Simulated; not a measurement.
Species: the osmium ion Os3.25+. Configuration: [Xe] 4f14 5d(up 4.5, down 0.25) (fractional occupations, a model configuration).

All-electron calculation, scalar-relativistic Kohn-Sham, r2SCAN, spin-polarised, spherical densities, finite nucleus; meta-GGA in the generalised Kohn-Sham scheme; Fermi nuclear charge, rms radius 5.4126 fm. Program: a radial shooting solver on a logarithmic mesh with Libxc functionals.

Energy parts (eV):
total: -469407.94
kinetic: 520106.32
electron-nucleus: -1160738.69
Hartree: 180418.75
exchange-correlation: -9194.31

Orbitals (lengths in bohr, moments of r in powers of bohr; r(max) is where P^2 peaks):
orbital  occ.  eigenvalue (eV)   r(max)      <r^2>
1s down     1        -73976.90  0.01103  0.0004336
1s up       1        -73976.87  0.01103  0.0004336
2s up       1        -12939.56  0.06338   0.006641
2s down     1        -12939.14  0.06337   0.006641
2p up       3        -11270.21  0.05219   0.005534
2p down     3        -11269.88  0.05219   0.005533
3s up       1        -3047.939   0.1786    0.04291
3s down     1        -3047.903   0.1786    0.04291
3p up       3        -2555.516   0.1772    0.04383
3p down     3        -2555.447   0.1772    0.04383
3d up       5        -2004.142   0.1446    0.03639
3d down     5        -2003.901   0.1446    0.03639
4s up       1        -676.4905   0.4048     0.2104
4s down     1        -676.1653   0.4049     0.2105
4p up       3        -514.2447   0.4250     0.2396
4p down     3        -513.9660   0.4251     0.2397
4d up       5        -311.7252   0.4346     0.2767
4d down     5        -311.3879   0.4348     0.2765
5s up       1        -128.8696   0.9165      1.145
5s down     1        -126.2210   0.9116      1.123
5p up       3         -87.6283    1.032      1.528
4f up       7         -87.1886   0.4068     0.3835
4f down     7         -86.5878   0.4067     0.3764
5p down     3         -84.0956    1.023      1.489
5d up     4.5         -39.8766    1.315      2.838
5d down  0.25         -35.3212    1.291      2.891

The highest occupied level is 5d down at -35.321 eV. Spin moment in Bohr magnetons: 4.25. The spin density at the nucleus is -28.81 e/bohr^3 (1s 0.02, 2s -3.76, 3s 1.03, 4s 5.82, 5s -31.93). Summed over all electrons, <r^2> = 35.52 bohr^2, which gives a Langevin (diamagnetic) susceptibility term of -28.1 x 10^-6 cm^3/mol. The electron density at the nucleus is 1.788e+06 e/bohr^3 (large components only). The density falls to 0.001 e/bohr^3 at r = 3.30 bohr.

The run behind this took 0.35 s of wall time on one thread (processor not recorded).
